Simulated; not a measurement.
Here is a job for the program.
Input:
```yaml
crystal:
  periodic: [false, false, false]
  atoms:
    - {symbol: O, position_ang: [1.38853713, -0.51590583, 0.01051031]}
    - {symbol: B, position_ang: [0.20908749, -0.07768568, 0.00158265]}
    - {symbol: O, position_ang: [-1.00172711, -0.92452147, -0.01805196]}
    - {symbol: O, position_ang: [-0.15521681, 1.35437970, 0.00929466]}
    - {symbol: H, position_ang: [-1.79094674, -0.38149600, -0.00178848]}
    - {symbol: H, position_ang: [-1.10723642, 1.45830523, -0.02014885]}
basis:
  gaussian:
    orbitals: STO-3G
total_charge: -1
magnetization: {spin_polarized: false}
correlation: {method: mp2}
```

Problem. Give the number of basis functions at the level MP2/STO-3G.

Solution. 22

Problem. What is the computed MP2 correlation energy (MP2/STO-3G)?

Solution. -0.1559 Eh

Problem. Predict the total energy from MP2/STO-3G.

Solution. -247.159933 Ha

A gas-phase anion may not be bound at this level; its values then depend on the basis.
